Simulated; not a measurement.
Reaction (formal hydrolysis of the Sc–N bond): `C[O][Sc]([NH2])[OH]` + H₂O → `C[O][Sc]([OH])[OH]` + NH₃

Calculated with an electronic-structure code (gas phase, PBE0-D4/def2-TZVP geometries, no zero-point term in ΔE). CCSD(T)/CBS is the MP2 limit (def2-TZVPP, def2-QZVPP) plus CCSD(T) − MP2 in def2-TZVPP, frozen cores. This one scheme is used for every species. Functionals use def2-TZVPP. HSE06 is defined as in plane-wave codes. For Sc outer-core shells are correlated without core-valence functions, which leaves a few kJ/mol of doubt a bond. Scalar relativity is left out up to krypton. Each species was taken in one conformer, which may not be the lowest.

```json
{"level": "PBE0-D4", "ΔE (kJ/mol)": "-66.1", "difference from CCSD(T)/CBS": "1.0"}
{"level": "HSE06-D4", "ΔE (kJ/mol)": "-65.8", "difference from CCSD(T)/CBS": "1.3"}
{"level": "BHLYP-D4", "ΔE (kJ/mol)": "-71.3", "difference from CCSD(T)/CBS": "-4.2"}
{"level": "ωB97X-V", "ΔE (kJ/mol)": "-71.0", "difference from CCSD(T)/CBS": "-3.9"}
{"level": "ωB97M-V", "ΔE (kJ/mol)": "-69.1", "difference from CCSD(T)/CBS": "-2.0"}
{"level": "PBE-QIDH", "ΔE (kJ/mol)": "-69.1", "difference from CCSD(T)/CBS": "-2.0"}
{"level": "PBE", "ΔE (kJ/mol)": "-66.4", "difference from CCSD(T)/CBS": "0.7"}
{"level": "BLYP", "ΔE (kJ/mol)": "-70.1", "difference from CCSD(T)/CBS": "-3.0"}
{"level": "CCSD(T)/def2-SVP", "ΔE (kJ/mol)": "-83.1", "difference from CCSD(T)/CBS": "-16.0"}
{"level": "HF/def2-QZVPP", "ΔE (kJ/mol)": "-75.1", "difference from CCSD(T)/CBS": "-8.0"}
{"level": "CCSD(T)/CBS", "ΔE (kJ/mol)": "-67.1", "difference from CCSD(T)/CBS": "0"}
```

Largest T1 diagnostic among the species: 0.016.

At CCSD(T), def2-SVP lies −16.0 kJ/mol from the extrapolated value and def2-TZVPP −0.5 kJ/mol. From BLYP to BHLYP (50 % exact exchange), in def2-TZVPP and without D4, ΔE moves by −3.0 kJ/mol.

CCSD(T)/CBS has its own doubt, a few kJ/mol and more with outer-core shells, so smaller differences from it don't rank the levels.

Wall times of runs on species here (3 to 11 atoms): CCSD(T)/def2-SVP single point (4 runs), 0.15 to 9.5 s each on 2 to 4 threads, plus one NVIDIA H100 GPU for one of the runs; wB97X-V/def2-TZVPP single point (4 runs), 0.5 to 9 s each on 2 to 4 threads, plus one NVIDIA H100 GPU for one of the runs; CCSD(T)/def2-QZVPP single point (2 runs), 1.4 to 10 s each on 2 threads; PBE0-D4/def2-TZVP vibrational analysis (4 runs), 0.8 s to 2.5 min each on 2 to 4 threads, plus one NVIDIA H100 GPU for one of the runs. They ran on AMD EPYC 7R13 or Arm Neoverse V1 (where recorded). Some hosts and some GPUs were shared, and the program was a development build.
